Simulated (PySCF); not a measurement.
Molecule: `C=C[SiH2]C[SiH2]Br`, C$_{3}$H$_{9}$BrSi$_{2}$.

Cartesian coordinates in Å; atom numbers follow the order of the lines, from 1:
```xyz
15

C    -1.8983    1.0568    1.5395
C    -0.6415    1.2835    1.1387
Si    0.3489    0.0376    0.1626
C     1.9627   -0.4450    1.0245
Si    3.3817    0.7626    0.9480
Br    2.8994    2.6338    2.0771
H    -2.4675    1.8018    2.1069
H    -2.4179    0.1169    1.3187
H    -0.1781    2.2449    1.3948
H     0.6935    0.5743   -1.1932
H    -0.4952   -1.1857   -0.0138
H     2.3314   -1.3710    0.5447
H     1.7509   -0.6929    2.0783
H     4.6130    0.2036    1.5760
H     3.6746    1.1623   -0.4580
```

Geometry PBE0-D3(BJ)/def2-SVP throughout; GIAO in PySCF 2.14.0 with density-fitted response routines, gas phase, one conformer, non-relativistic; equivalent atoms averaged; basis pcSseg-1.

Problem. How do the absolute shieldings σ depend on the functional? (a selection of nuclei; ppm; last column core-seconds on shared hosts with different chips, so compare them loosely)

Solution. 
```csv
functional,kind,C1,C2,Si5,Si3,H8,H7,H14/H15,H10/H11,H12/H13,core-s
HF,Hartree–Fock,44.7,49.9,401.8,424.9,25.39,25.42,26.80,27.50,31.82,23
LDA,LDA,30.6,30.1,316.4,352.9,24.40,24.44,25.01,26.01,30.50,43
PBE,GGA,37.0,37.8,337.1,369.4,24.91,24.90,25.64,26.60,30.95,58
BLYP,GGA,33.7,32.2,326.4,359.0,25.22,25.22,25.95,26.90,31.16,58
BP86,GGA,36.9,37.7,335.4,368.8,24.99,24.99,25.72,26.68,31.02,52
OPBE,GGA,47.1,50.6,363.6,393.5,24.89,24.82,25.76,26.69,30.96,56
KT2,GGA,48.8,50.6,365.0,396.1,25.10,25.07,25.67,26.61,30.92,32
KT3,GGA,50.4,52.2,371.1,400.0,25.29,25.23,26.04,26.95,31.10,32
B97-D,GGA,41.7,42.4,349.1,381.2,25.25,25.23,26.07,27.00,31.22,34
B3LYP,global hybrid,34.9,35.3,341.0,372.2,25.18,25.20,26.11,26.99,31.27,23
PBE0,global hybrid,38.6,41.6,355.0,385.5,24.93,24.93,25.90,26.77,31.13,23
mPW1PW91,global hybrid,37.9,41.0,353.3,384.3,25.01,25.00,25.99,26.86,31.19,23
WP04,global hybrid,30.2,31.9,340.1,372.8,25.64,25.62,26.93,27.76,31.47,39
B97-2,global hybrid,41.8,44.8,360.4,390.6,25.12,25.10,26.11,26.98,31.25,40
BHandHLYP,global hybrid,37.6,39.9,363.0,391.4,25.21,25.23,26.36,27.15,31.44,42
CAM-B3LYP,range-separated hybrid,34.8,36.2,347.4,377.9,25.07,25.09,26.12,26.95,31.29,58
wB97X-D,range-separated hybrid,37.8,42.1,357.0,386.9,25.05,25.06,26.12,26.93,31.33,27
LC-wPBE,range-separated hybrid,37.2,42.8,363.2,392.6,24.89,24.89,26.17,26.94,31.33,65
```

Problem. Which nucleus among those listed moves most, in ppm?

Solution. Si5 (silicon bonded to C, Br, 2 H): from 316.4 ppm with LDA to 401.8 ppm with HF. The smallest spread is 1.18 ppm, at H7. Proton shifts span only some 12 ppm, so a few tenths of a ppm matter as much there as several ppm in carbon.

Relativistic effects, spin–orbit coupling among them, are left out; they matter for Br and for the light atoms bonded to it.
